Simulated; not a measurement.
Reaction (formal exchange of groups at a Ge–S bond): `N[SiH2][S][GeH3]` + `C#CN` → `NC#[C][GeH3]` + `N[SiH2]S`

Computed with an electronic-structure code on PBE0-D4/def2-TZVP structures; ΔE is electronic, products minus reactants. CCSD(T)/CBS adds triple-zeta CCSD(T) − MP2 to the extrapolated MP2 energy (def2 sets, frozen cores). This one scheme is used for every species. Functionals use def2-TZVPP. For Ge outer-core shells are correlated without core-valence functions, which leaves a few kJ/mol of doubt a bond. Scalar relativity is left out up to krypton. Each species was taken in one conformer, which may not be the lowest.

```tsv
level	ΔE (eV)
revPBE-D4	0.34
r2SCAN-D4	0.32
BHLYP-D4	0.34
CAM-B3LYP-D4	0.29
PBE	0.30
revPBE	0.28
MP2/def2-TZVPP	0.28
SCS-MP2/def2-TZVPP	0.25
```

Q: What does CCSD(T)/CBS give? (Estimate.)

A: The calculation gave: +0.32 eV. The listed levels differ from it by 0.02, 0.00, 0.02, -0.03, -0.02, -0.04, -0.04, -0.07 eV.

Q: What do rigid-rotor, harmonic-oscillator terms from PBE0-D4/def2-TZVP frequencies (298.15 K, 1 bar) make of the CCSD(T)/CBS value? (Estimate.)

A: the program gave: ΔZPE = -0.05 eV, ΔH = +0.28 eV, ΔS = 16 J/(mol·K), ΔG = +0.23 eV. Modes under 50 cm⁻¹ make the entropy rough.

Largest T1 diagnostic among the species: 0.012.

The D4 term adds +0.06 eV with B3LYP and +0.03 eV with PBE0; it sums over pairs of atoms, weighted by their polarisabilities, and B3LYP, whose exchange is more repulsive, gets the larger term. Leaving LDA and LC-ωPBE aside and taking each functional with its dispersion term where it has one, the values, not all of them listed here, spread over 0.07 eV, from B2PLYP to revPBE-D4.

B3LYP here is the variant with VWN-RPA as its local correlation; programs differ in this.

CCSD(T)/CBS has its own doubt, a few kJ/mol and more with outer-core shells, so smaller differences from it don't rank the levels.

Wall times of runs on species here (6 to 11 atoms): revPBE-D4/def2-TZVPP single point (4 runs), 0.5 to 8.1 s each; PBE0-D4/def2-TZVPP single point (4 runs), 0.6 to 11 s each; BHLYP-D4/def2-TZVPP single point (4 runs), 0.65 to 12 s each; B3LYP-D4/def2-TZVPP single point (4 runs), 0.75 to 15 s each; PBE0-D4/def2-TZVP relaxation (4 runs), 4.1 s to 3.9 min each; PBE0-D4/def2-TZVP vibrational analysis (4 runs), 15 s to 6.4 min each. They ran on 2 to 4 threads of Arm Neoverse V1 (where recorded). Some hosts were shared, so the times are rough. The program was a development build.
